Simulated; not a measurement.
Program: an electronic-structure code.

input.yaml

```yaml
accuracy: low
crystal:
  lattice:
    - [6.495065, 0.0, 0.0]
    - [0.0, 6.495065, 0.0]
    - [0.0, 0.0, 6.495065]
  atoms:
    - { symbol: O, position: [-0.10119792, 0.84311082, 0.8413852] }
    - { symbol: H, position: [0.0416863, 0.79910662, 0.81621427] }
    - { symbol: H, position: [-0.11960469, 0.998563, 0.83682884] }
    - { symbol: O, position: [0.72965902, 0.22940138, 0.02480437] }
    - { symbol: H, position: [0.7710966, 0.16784801, 0.15633496] }
    - { symbol: H, position: [0.62371978, 0.15145911, -0.04081219] }
    - { symbol: O, position: [0.09120826, 0.60102272, 0.21987812] }
    - { symbol: H, position: [0.09122362, 0.74939176, 0.22773618] }
    - { symbol: H, position: [0.11047416, 0.56672763, 0.0744137] }
    - { symbol: O, position: [0.91450789, 0.42104459, 0.51326729] }
    - { symbol: H, position: [0.77503072, 0.46223438, 0.56658772] }
    - { symbol: H, position: [0.95284764, 0.48621218, 0.38698414] }
    - { symbol: O, position: [0.49720938, 0.07284767, 0.68995964] }
    - { symbol: H, position: [0.45206217, 0.16716062, 0.58507181] }
    - { symbol: H, position: [0.58585304, -0.02775023, 0.60934385] }
    - { symbol: O, position: [0.62085239, 0.53424909, 0.74574597] }
    - { symbol: H, position: [0.69858087, 0.66418415, 0.77058256] }
    - { symbol: H, position: [0.67836827, 0.45340196, 0.86244026] }
    - { symbol: O, position: [0.41887856, 0.36937722, 0.36396968] }
    - { symbol: H, position: [0.29903373, 0.45455571, 0.32065637] }
    - { symbol: H, position: [0.50631643, 0.34535653, 0.2436252] }
    - { symbol: O, position: [0.19865618, 0.54262993, 0.81717699] }
    - { symbol: H, position: [0.3427742, 0.5125485, 0.83553051] }
    - { symbol: H, position: [0.12972302, 0.45354766, 0.71436851] }
    - { symbol: F, position: [0.85427473, 0.07399672, 0.38283959] }
    - { symbol: H, position: [0.8740466, 0.21488324, 0.46065433] }
basis:
  ecutwfc: 420.0
kpoints:
  mp_grid: { grid: [1, 1, 1] }
hamiltonian:
  xc: pbesol
scf:
  occupations: { method: fermi_dirac, width: 0.05 }
  lower_state_search: "off"
  max_iter: 61
md:
  timestep: 0.75
  n_steps: 25
  ensemble: nve
  temperature: 250.0
  initial_velocities: maxwell_boltzmann
  seed: 980360
  friction: 0.005
  masses: [{ species: H, mass: 2.014 }]
  temperature_schedule: [{ n_steps: 10, end_temperature: 100.0 }]
```

Command:

```bash
$ dft run input.yaml --threads 1 --pin off --max-ram 3072MiB --backend cpu --events-out ev --progress --plain --runs-dir out
```

What happens when this is run?

The input was rejected before any iteration.

```
Error: invalid value for `md.friction`: only applies to ensemble: nvt_langevin or npt_langevin — drop it or switch ensemble
```

Cost: the PBEsol dynamics run behind this (26 atoms in its input) lasted 0.03 s of wall time on one thread of Arm Neoverse V2. The host was shared with other jobs. The program was a development build.
